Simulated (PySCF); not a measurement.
How PBE and CAM-B3LYP compare on the dipole moment of molecules with a metal or metalloid centre.

Values in D, from PySCF. Where two bases are given, the first is that of PBE. CAM-B3LYP is a level with its own limits.

| system | basis | PBE | CAM-B3LYP | PBE − CAM-B3LYP |
|---|---|---|---|---|
| C[Si](C)(O)[SiH2][SiH2]N singlet | def2-SVP | 1.23 | 1.52 | -0.28 |
| Ga(H)2(nPr) singlet | def2-TZVP | 0.78 | 0.68 | 0.09 |
| In(H)(OH)2(py) singlet | def2-SVP | 5.41 | 5.53 | -0.12 |
| C[SiH2]C#C[Si](F)(F)F singlet | def2-TZVP | 3.43 | 3.51 | -0.08 |
| C[Si](O)(O)/C=C/[SiH2]N singlet | def2-SVP | 1.68 | 1.93 | -0.25 |
| C[SiH2]N(C)[SiH2]N singlet | def2-SVP | 1.61 | 1.58 | 0.03 |
| In(OH)(SH)2 singlet | def2-TZVP | 1.75 | 1.92 | -0.17 |
| C[Si](C)(C)[SiH2][Si](F)(F)F singlet | def2-SVP | 3.98 | 4.16 | -0.18 |
| Se(Cl)(NH2) singlet | def2-TZVP | 2.48 | 2.39 | 0.09 |
| Te(I)(iPr) singlet | def2-TZVP | 2.38 | 2.49 | -0.11 |
| Zn(OH)(SeH) singlet | def2-TZVP | 1.36 | 1.48 | -0.12 |
| Ge(Cl)3(OSiH3) singlet | def2-TZVP | 1.04 | 1.12 | -0.08 |
| [CH3][Al]([CH3])[SiH2][Si](C)(O)O singlet | def2-SVP | 2.63 | 2.46 | 0.16 |
| C[SiH2]CCB(O)O singlet | def2-SVP | 1.86 | 1.78 | 0.08 |
| Al(OMe)2(OiPr) singlet | def2-SVP | 0.17 | 0.19 | -0.02 |
| C[SiH2]N[SiH](C)C singlet | def2-SVP | 1.22 | 1.14 | 0.08 |
| Ga(Me)2(OH)(HOMe) singlet | def2-SVP | 2.59 | 2.67 | -0.08 |
| Ge(OH)3(nBu) singlet | def2-SVP | 0.92 | 1.04 | -0.11 |
| Ge(F)3(Vi) singlet | def2-TZVP | 3.72 | 3.94 | -0.22 |
| Mn(CO)5(H) singlet | def2-TZVP | 0.10 | 0.22 | -0.12 |
| Si(OMe)4 singlet | def2-SVP | 0.00 | 0.00 | 0.00 |
| Ru(CO)5 singlet | def2-TZVP | 0.00 | 0.00 | 0.00 |
| Al2(mu-OH)2(H)4 singlet | def2-TZVP | 0.01 | 0.01 | 0.00 |
| Ba(F)2 singlet | def2-TZVP | 7.08 | 7.62 | -0.54 |

The mean difference from CAM-B3LYP is -0.08 D (median -0.08) and the mean absolute one 0.13 D (median 0.10); PBE lies above in 7 and below in 17 of 24 cases. It is closest for Si(OMe)4 singlet (0.00), Al2(mu-OH)2(H)4 singlet (0.00), Ru(CO)5 singlet (0.00) and furthest off for Ba(F)2 singlet (-0.54), C[Si](C)(O)[SiH2][SiH2]N singlet (-0.28), C[Si](O)(O)/C=C/[SiH2]N singlet (-0.25).
